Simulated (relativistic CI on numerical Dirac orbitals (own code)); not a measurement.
Calculated at this level of theory: Dirac-Coulomb-Breit CI, KLI orbitals optimised for each configuration, a model potential for QED, unscaled Slater integrals (own radial code, finite nucleus).

Configuration list (outside the closed core 1s2): 2s²2p², 2s2p³, 2p⁴, 2s²2p3s, 2s²2p3p, 2s²2p3d, 2p³3s, 2p³3p, 2p³3d, 2s2p²3s, 2s2p²3p, 2s2p²3d, 2s²2p4s, 2s²2p4p, 2s²2p4d, 2s²2p4f, 2s²3s², 2s²3s3p, 2s²3s3d, 2s²2p5s, 2s²3p², 2s²2p5p, 2s²2p5d, 2s²2p5f, 2s²2p5g, 2s²3p3d, 2s2p²4s, 2s2p3s², 2s²3d², 2s2p²4p, 2s2p²4d, 2s2p²4f, 2s2p3s3p, 2s2p3s3d, 2s2p3p², 2s2p3p3d. Levels of other configurations are missing.

At this charge energies of transitions that change n are usually good to better than 1 %, and those within a shell (Δn = 0) to a few per cent.

Outline of the computed level scheme of Md XCVI. Lowest level of each configuration: 2s²2p² ³P0 at 0.0 eV; 2s2p³ ³P°2 at 6927.9 eV; 2p⁴ ³P2 at 14057.5 eV; 2s²2p3s ³P°0 at 22661.6 eV; 2s²2p3p ³D1 at 22804.8 eV; 2s2p²3s ⁵P1 at 23154.6 eV; 2s2p²3p ³P°1 at 23315.1 eV; 2s²2p3d ³F°2 at 24829.6 eV; 2s2p²3d ³D1 at 25327.4 eV.

Some strong electric-dipole decays among the lowest 45 levels: 2s²2p3d ³D°1 → 2s²2p² ³P0 (8.0e+15 s⁻¹); 2s2p²3d ³D3 → 2s2p³ ³P°2 (5.6e+15 s⁻¹); 2s²2p3d ³F°3 → 2s²2p² ¹D2 (5.6e+15 s⁻¹); 2s2p²3d ³D2 → 2s2p³ ¹P°1 (5.0e+15 s⁻¹); 2s²2p3d ³P°2 → 2s²2p² ³P1 (4.5e+15 s⁻¹); 2s2p²3p ³P°1 → 2s²2p² ³P0 (2.3e+15 s⁻¹); 2s2p²3p ³D°1 → 2s²2p² ³P0 (1.4e+15 s⁻¹); 2s²2p3s ³P°0 → 2s²2p² ³P1 (1.3e+15 s⁻¹).

LS names give the leading component of a level, which can be under half, so a name can repeat, a term be missing and a line seem to break the LS rules.

The calculation behind this took 3.7 s on one thread (processor not recorded).
